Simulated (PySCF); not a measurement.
**NaAt and its ions**

PBE; basis Na def2-SVPD, At def2-SVPD with ECP60; scalar-relativistic core potentials; PySCF 2.14. Neutral (UKS): singlet (closed shell), Re = 2.828 Å, ωe = 226 cm⁻¹, De = 3.01 eV, HOMO -4.71 eV, LUMO -2.40 eV.

NaAt⁻ (UKS): doublet (σ ↑), Re = 3.078 Å, ωe = 147 cm⁻¹. The energies at the minima are -424.69278 hartree for NaAt and -424.72772 for NaAt⁻.

(1) Work out the adiabatic electron affinity, without and with harmonic zero-point energies (1 hartree = 27.2114 eV, 1 eV = 8065.5 cm⁻¹), and the change of the bond length.

Spin–orbit coupling is left out, which matters for elements this heavy, above all for dissociation energies. The highest Kohn–Sham level is positive in this anion. Much of that is self-interaction error, but it also means that the finite basis helps to hold the extra electron. States were picked by a PBE0 search and need not be the measured ground states.

Answers

(1) At PBE: 0.03494 hartree = 0.951 eV between the minima; the zero-point term (226.0 − 147.0)/2 cm⁻¹ = +0.005 eV makes it 0.956 eV. Re changes by +25.0 pm against the neutral. The electron enters a σ orbital; in so polar a molecule the change of length follows mostly from the change of the ionic charges.
